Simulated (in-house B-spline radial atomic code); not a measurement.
Whole-atom quantities along the 33-electron series, configuration [Ar] 3d10 4s2 4p3. Computed with a B-spline radial code for spherical atoms: non-relativistic Hartree-Fock, average of the configuration, point nuclei.

For ions that NIST doesn't list, the configuration is carried over from the isoelectronic series.

This level leaves out relativity, spin-orbit splitting included, which matters for heavy ions.

```csv
ion,Z,E/Z² (Eh),Σ<r²> (bohr²),n(0)/Z³ (bohr⁻³),Lamb diamagnetic shielding (ppm),repulsion over attraction
Bk64+,97,-2.7193,0.93314,0.72448,10064.7,0.069625
Cf65+,98,-2.7234,0.91033,0.72471,10176.8,0.068964
Es66+,99,?,?,?,?,?
Fm67+,100,-2.7315,0.86716,0.72517,10401,0.067678
Md68+,101,-2.7354,0.84673,0.7254,10513,0.067052
No69+,102,-2.7393,0.82701,0.72562,10625.1,0.066438
Lr70+,103,?,?,?,?,?
Rf71+,104,-2.7468,0.78959,0.72604,10849.2,0.065242
Db72+,105,-2.7504,0.77183,0.72625,10961.3,0.064659
Sg73+,106,-2.754,0.75467,0.72646,11073.3,0.064087
Bh74+,107,-2.7576,0.73807,0.72666,11185.4,0.063525
Hs75+,108,-2.761,0.72202,0.72686,11297.5,0.062973
Mt76+,109,-2.7644,0.70649,0.72705,11409.5,0.06243
Ds77+,110,-2.7678,0.69146,0.72724,11521.6,0.061896
Rg78+,111,?,?,?,?,?
Cn79+,112,-2.7743,0.6628,0.72761,11745.7,0.060855
Fl81+,114,-2.7806,0.6359,0.72797,11969.8,0.059848
Mc82+,115,-2.7837,0.62306,0.72815,12081.9,0.059356
Lv83+,116,-2.7867,0.61061,0.72832,12193.9,0.058873
Ts84+,117,-2.7897,0.59853,0.72849,12306,0.058397
Og85+,118,-2.7926,0.5868,0.72866,12418.1,0.057929
```

(1) Fill in the row of Es66+.

(2) Fill in the row of Lr70+.

(3) Fill in the row of Rg78+.

(4) With what power of Z does the column «Σ<r²> (bohr²)» change over this range?

Answers

(1) E/Z² (Eh): -2.7275; Σ<r²> (bohr²): 0.88835; n(0)/Z³ (bohr⁻³): 0.72494; Lamb diamagnetic shielding (ppm): 10288.9; repulsion over attraction: 0.068315.

(2) E/Z² (Eh): -2.7431; Σ<r²> (bohr²): 0.80797; n(0)/Z³ (bohr⁻³): 0.72583; Lamb diamagnetic shielding (ppm): 10737.1; repulsion over attraction: 0.065834.

(3) E/Z² (Eh): -2.7711; Σ<r²> (bohr²): 0.6769; n(0)/Z³ (bohr⁻³): 0.72743; Lamb diamagnetic shielding (ppm): 11633.6; repulsion over attraction: 0.061371.

(4) A fit of the logarithm of its size against log Z from Z = 97 to 118 has slope -2.37. Unscreened non-relativistic hydrogenic orbitals would give -2.

Timing: 21 timed runs behind this took 0.04 to 0.07 s of wall time each (median 0.07 s), on one thread (processor not recorded).
